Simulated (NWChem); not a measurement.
# AlH4OF; SMILES of its parts O.[AlH2][F]

```xyz
7

Al     0.6919    -0.2164     0.0369
H      1.4507    -0.3227     1.4251
H      1.4313     0.0449    -1.3524
F     -0.7703    -1.0812    -0.0669
O     -0.4366     1.4502     0.1347
H     -1.3158     1.0369     0.0806
H     -0.3616     2.0484    -0.6210
```
Atoms are numbered in this order, from 1.

Results from NWChem. Geometry optimised at PBE0/def2-SVP; all other runs use it. Pople sets run with spherical d functions. Vzz has the sign of the potential's second derivative.

```json
[
 {"quantity": "−ε(HOMO) (eV)", "level": "B3LYP/6-31+G*", "value": "7.75"},
 {"quantity": "vertical, lowest excitation, singlet (eV)", "level": "LDA (Slater exchange, VWN5)/6-31G*, full TDDFT", "value": "…"},
 {"quantity": "charge (e), ESP O5", "level": "Hartree-Fock/6-31G*", "value": "…"},
 {"quantity": "first state with f > 0.002 (eV), F K edge, unshifted", "level": "BHandHLYP/6-311G**, TDA", "value": "…"},
 {"quantity": "Vzz Al1 (a.u.)", "level": "Hartree-Fock/6-31G*", "value": "0.754"},
 {"quantity": "dipole (D)", "level": "PBE0/def2-SVP", "value": "4.22"},
 {"quantity": "highest harmonic frequency (cm⁻¹)", "level": "PBE0/def2-SVP", "value": "3895"}
]
```

Task: Some entries are withheld; supply them.

Result: 
- vertical, lowest excitation, singlet (eV), value: 5.44
- charge (e), ESP O5, value: -0.70
- first state with f > 0.002 (eV), F K edge, unshifted, value: 683.6
